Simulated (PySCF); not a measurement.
One of the candidates below gave these computed data.

All candidates are C8H6O.

| technique | computed result |
| --- | --- |
| Dipole | 0.76 D [PBE0/def2-SVPD] |
| 1H NMR | chemical shifts (computed TMS as zero) by class: 7.55 (1 H), 7.38 (1 H), 7.16 (1 H), 6.95 (1 H), 4.31 (1 H), 2.77 (1 H) ppm [GIAO PBE0/pcSseg-1] |
| Rotational structure | rotational constants A, B, C: 3.426, 1.219, 0.899 GHz [GFN2-xTB] |
| NMR, other nuclei | isotropic shieldings of nuclei other than C and H, by class: 210 (1 O) ppm [GIAO PBE0/pcSseg-1] |
| Polarisability | 98.1 au [PBE0/def2-SVPD] |
| 13C NMR | chemical shifts (computed TMS as zero) by class: 163.5 (1 C), 135.6 (1 C), 131.1 (1 C), 127.8 (1 C), 122.8 (1 C), 120.7 (1 C), 88.9 (1 C), 87.2 (1 C) ppm [GIAO PBE0/pcSseg-1] |
| UV, strongest line | among the 6 lowest singlet transitions: S5 at 6.07 eV (204 nm, f = 0.273) [TDDFT PBE0/def2-SVPD] |
| UV, first state | lowest singlet excitation: 4.78 eV (260 nm, f = 0.081) [TDDFT PBE0/def2-SVPD] |

Electronic properties: PySCF, gas phase, density fitting. Levels stand in brackets. One conformer (not necessarily the lowest) at the GFN2-xTB geometry, without solvent, vibrations or thermal averaging. NMR values are class means; diastereotopic atoms form classes of their own.

Question: Which candidate is it?
A. `c1ccc2cocc2c1`
B. `c1ccc2occc2c1`
C. `O=Cc1ccc2c(c1)C2`
D. `C#CC(=C)c1ccoc1`
E. `C#Cc1cccc(O)c1`

Answer: E. It is `C#Cc1cccc(O)c1`. Numbering: `[CH:1]#[C:2][c:3]1[cH:4][cH:5][cH:6][c:7]([OH:8])[cH:9]1`. Its formula, C8H6O, gives 6 degrees of unsaturation: 1 ring and 5 π bonds in the structure found (Kekulé form). 8 carbons fall into 8 classes; from least to most shielded: aromatic carbon bearing oxygen [C7] (163.5 ppm), aromatic CH carbon [C5] (135.6 ppm), aromatic CH carbon [C4] (131.1 ppm), substituted aromatic carbon [C3] (127.8 ppm), aromatic CH carbon [C9] (122.8 ppm), aromatic CH carbon [C6] (120.7 ppm), alkyne carbon [C2] (88.9 ppm), terminal alkyne carbon [C1] (87.2 ppm). Hydrogen classes from least to most shielded: 1 H on an aromatic CH carbon, C5 (7.55 ppm), 1 H on an aromatic CH carbon, C4 (7.38 ppm), 1 H on an aromatic CH carbon, C6 (7.16 ppm), 1 H on an aromatic CH carbon, C9 (6.95 ppm), 1 H on a phenol-type oxygen, O8 (4.31 ppm), 1 H on a terminal alkyne carbon, C1 (2.77 ppm). The other shieldings belong to: 210 ppm, phenol-type oxygen [O8]. The optimised geometry has point group Cs and is an asymmetric top.

The others, at the same levels:
- `c1ccc2cocc2c1` fails: it has 4 carbon classes against 8; its computed 13C shifts are 139.1 (2 C), 130.3 (2 C), 129.3 (2 C), 124.7 (2 C) ppm, 1H shifts are 8.20 (2 H), 7.84 (2 H), 7.27 (2 H) ppm and rotational constant A is 4.015 GHz (against 3.426 GHz).
- `c1ccc2occc2c1` fails: its computed 13C shifts are 160.8 (1 C), 150.7 (1 C), 134.1 (1 C), 128.6 (1 C), 127.9 (1 C), 126.2 (1 C), 116.7 (1 C), 113.2 (1 C) ppm, 1H shifts are 8.02 (1 H), 7.76 (1 H), 7.75 (1 H), 7.63 (1 H), 7.59 (1 H), 7.05 (1 H) ppm and rotational constant A is 3.967 GHz (against 3.426 GHz).
- `C#CC(=C)c1ccoc1` fails: its computed 13C shifts are 148.7 (1 C), 148.5 (1 C), 132.0 (1 C), 127.6 (1 C), 127.6 (1 C), 113.5 (1 C), 87.1 (1 C), 86.6 (1 C) ppm and 1H shifts are 7.88 (1 H), 7.46 (1 H), 6.89 (1 H), 6.18 (1 H), 6.01 (1 H), 2.65 (1 H) ppm.
- `O=Cc1ccc2c(c1)C2` fails: its computed 13C shifts are 194.6 (1 C), 143.2 (1 C), 141.4 (1 C), 139.4 (1 C), 134.0 (1 C), 123.5 (1 C), 119.4 (1 C), 24.1 (1 C) ppm, 1H shifts are 10.16 (1 H), 8.56 (1 H), 7.75 (1 H), 7.69 (1 H), 3.64 (2 H) ppm and rotational constant A is 4.881 GHz (against 3.426 GHz).

Each candidate is one conformer, not necessarily the lowest. The conformers computed, where there is a choice (atom-mapped SMILES and torsion angles):
- `[CH:1]#[C:2][c:3]1[cH:4][cH:5][cH:6][c:7]([OH:8])[cH:9]1`: H–O8–C7–C6 180°
- `[CH:1]#[C:2][C:3](=[CH2:4])[c:5]1[cH:6][cH:7][o:8][cH:9]1`: C2–C3–C5–C6 180°
- `[O:1]=[CH:2][c:3]1[cH:4][cH:5][c:6]2[c:7]([cH:8]1)[CH2:9]2`: O1–C2–C3–C4 0°

Cost: 9 timed runs behind this (inputs of 15 atoms) took 19 s to 2 min of wall time each (median 35 s), on one thread of Arm Neoverse V1 or Intel Xeon at 2.5 GHz (where recorded). Of these: PBE0/pcSseg-1 NMR shielding (5 runs), 19 s to 2 min each; TDDFT PBE0/def2-SVPD, 38 s. This isn't a like-for-like benchmark. Some hosts were shared with other jobs, which can slow a run.
